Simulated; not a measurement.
Reactions of CH₇BO₂SSi (`COB(S)O[SiH3]`).

Program: an electronic-structure code. Geometries: PBE0-D4/def2-TZVP. ΔE: electronic, gas phase. CBS: MP2 limit from def2 TZ/QZ plus the TZ coupled-cluster correction, frozen cores. This one scheme is used for every species. Functionals use def2-TZVPP. Open shells (•) are unrestricted, without spin–orbit coupling. def2 core potentials past Kr. For Br, Cd, Ge outer-core shells are correlated without core-valence functions, which leaves a few kJ/mol of doubt a bond. Scalar relativity is left out up to krypton. One conformer a species, not always the lowest.

| reaction | ωB97X-V (kcal/mol) | r2SCAN-D4 (kcal/mol) | CCSD(T)/CBS(def2) (kcal/mol) |
| --- | --- | --- | --- |
| `COB(S)O[SiH3]` + `C#CO` → `C#CO[SiH3]` + `COB(O)S` | -0.9 | -0.9 | -0.9 |
| `COB(S)O[SiH3]` + HCl → `[SiH3]OB(S)Cl` + CH₃OH | 10.9 | 10.5 | 10.8 |
| `COB(S)O[SiH3]` + H₂S → `[SiH3]OB(S)S` + CH₃OH | 16.1 | 15.2 | 15.5 |
| `COB(S)O[SiH3]` + `[SiH3][NH][GeH3]` → `[SiH3][N]([SiH3])[GeH3]` + `COB(O)S` | 6.7 | 6.4 | 6.1 |
| `COB(S)O[SiH3]` → `[SiH3]O[B]S`• + `C[O]`• | 134.5 | 127.6 | 138.0 |
| `COB(S)O[SiH3]` + NH₃ → `COB(N)O[SiH3]` + H₂S | -7.9 | -7.2 | -7.4 |
| `COB(S)O[SiH3]` + HBr → `COB(S)Br` + `O[SiH3]` | 12.0 | 11.3 | 10.9 |
| `COB(S)O[SiH3]` + `[OH][Cd][OH]` → `[OH][Cd][O][SiH3]` + `COB(O)S` | -5.5 | -5.0 | -4.7 |
| `COB(S)O[SiH3]` + H₂O → `COB(O)O[SiH3]` + H₂S | -13.1 | -12.8 | -12.0 |
| `COB(S)O[SiH3]` + H₂ → `[SiH3]OBS` + CH₃OH | 26.2 | 27.6 | 26.1 |

Largest T1 diagnostic: 0.019, for `C[O]`•.

Wall times of runs on species here (2 to 14 atoms): PBE0-D4/def2-TZVPP single point (24 runs), 0.05 to 7.5 s each on 2 to 4 threads, plus one NVIDIA H100 GPU for 3 of the runs; PBE0-D4/def2-TZVP vibrational analysis (19 runs), 0.15 s to 4 min each on 2 to 4 threads. They ran on various AMD EPYC and Arm Neoverse processors (where recorded). Some hosts and some GPUs were shared, and the program was a development build.
